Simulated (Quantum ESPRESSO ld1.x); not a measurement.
Values are calculated unless marked as measured or tabulated.
Task: Md2+, 99 electrons, occupied as [Rn] 5f13. Code: ld1.x of Quantum ESPRESSO 7.5. Model: scalar-relativistic Kohn-Sham, PBE, spin-unpolarised, spherical densities, point nucleus. Some entries of the table are withheld. Estimate them.

orbital,occ.,eigenvalue (eV),<1/r> (bohr^-1),<r> (bohr)
1s,2,-146708,148.2,0.01176
2s,2,-28475.2,34.91,0.04938
2p,6,-22709.3,27.27,0.04751
3s,2,-7404.84,12.70,0.1278
3p,6,-5840.12,10.60,0.1346
3d,10,-4690.36,(1),0.1231
4s,2,-1993.92,5.563,(2)
4p,6,-1485.80,4.740,0.3003
4d,10,-1047.62,4.272,0.3102
4f,14,-607.323,3.933,(3)
5s,2,-470.174,2.579,0.5552
5p,6,-307.060,2.176,0.6321
5d,10,-156.412,1.829,0.7295
6s,2,-77.0512,1.085,1.226
6p,6,-40.2018,0.8198,1.573
5f,13,-20.3207,1.249,1.077

Result: 
(1) 3d <1/r> (bohr^-1): 9.712
(2) 4s <r> (bohr): 0.2743
(3) 4f <r> (bohr): 0.2995

The run behind this took 0.71 s on one thread (processor not recorded).
